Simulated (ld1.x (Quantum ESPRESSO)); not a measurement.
## Scattering properties, TM potential for mercury (Hg)

mercury, norm-conserving Troullier–Martins (Kleinman–Bylander form), made with ld1.x (Quantum ESPRESSO) 7.5 (PBE, non-relativistic). Core [Kr] 4d10, reference 4f14 5s2 5p6 5d10 6s1.5 6p0.5. Waves: 5s (bound): rc 1.15 bohr; 5p (bound): rc 1.45 bohr; 4f (bound): rc 0.70 bohr; 5d (bound): rc 2.05 bohr. Local part: the d channel. Core correction: Bessel-smoothed model core, default radius (core density twice the valence density).

Occupied shells without a wave of their own: 6p, 6s. They enter only through the test configuration that unscreens the potential, and ld1.x also counts them in the model core charge.

The phase is arctan(r·u′/u) with u = r·R(r), unwrapped; energies in Ry, scanned from -10 to 5 Ry. A pole is an energy at which the radial function vanishes at the test radius. The pseudo phase is shifted by a multiple of π to meet the all-electron one at the reference energy, and phase errors are pseudo minus all-electron; the curves can meet again beyond the range given. Levels narrower than the energy grid can be missing from the lists of poles.

**Question.** For each channel, where are the poles, and over which energies does the pseudopotential scatter like the atom?

**Answer.**

```
channel  radius (bohr)  reference energy (Ry)  poles, all-electron  poles, pseudo  unbroken range about the reference energy with phases within 0.05 rad  phase error 1 Ry above the reference energy (rad)
      s           2.25                  -6.90          -6.84, 3.99    -6.84, 4.03                                                        the whole range                                             +0.000
      p           2.25                  -4.58                -4.45          -4.45                                                        the whole range                                             +0.000
      d           2.25                  -0.96                -0.40          -0.40                                                        the whole range                                             +0.001
      f           2.25                  -8.25                 4.34           none                                                              below 1.1                                             +0.000
```

A Bessel basis up to 400 Ry misses an occupied level by 1.32 Ry, so cutoffs and ghosts were not judged. ld1.x takes every shell without a wave as core, so the model core holds the 6p, 6s electrons as well and exchange and correlation see them twice. This cancels in the reference configuration, but the file is broken for other ones, and its errors say nothing about a proper core correction.

Phases in the d channel:

```tsv
E (Ry)	all-electron	pseudo
-10.00	1.429	1.429
-9.52	1.425	1.425
-9.04	1.421	1.421
-8.56	1.416	1.416
-8.08	1.411	1.412
-7.60	1.406	1.406
-7.12	1.400	1.400
-6.64	1.394	1.394
-6.16	1.386	1.386
-5.68	1.378	1.378
-5.20	1.367	1.368
-4.72	1.355	1.356
-4.24	1.341	1.341
-3.76	1.322	1.322
-3.28	1.296	1.296
-2.80	1.259	1.259
-2.32	1.195	1.196
-1.84	1.053	1.053
-1.36	0.414	0.415
-0.88	-1.246	-1.246
-0.40	-1.571	-1.571
0.08	-1.684	-1.683
0.56	-1.755	-1.754
1.04	-1.817	-1.817
1.52	-1.887	-1.886
2.00	-1.980	-1.978
2.48	-2.125	-2.122
2.96	-2.389	-2.387
3.44	-2.921	-2.922
3.92	-3.643	-3.651
4.40	-4.098	-4.106
4.88	-4.321	-4.329
```

Time and hardware: the run behind this took 1.7 s on one thread (processor not recorded).
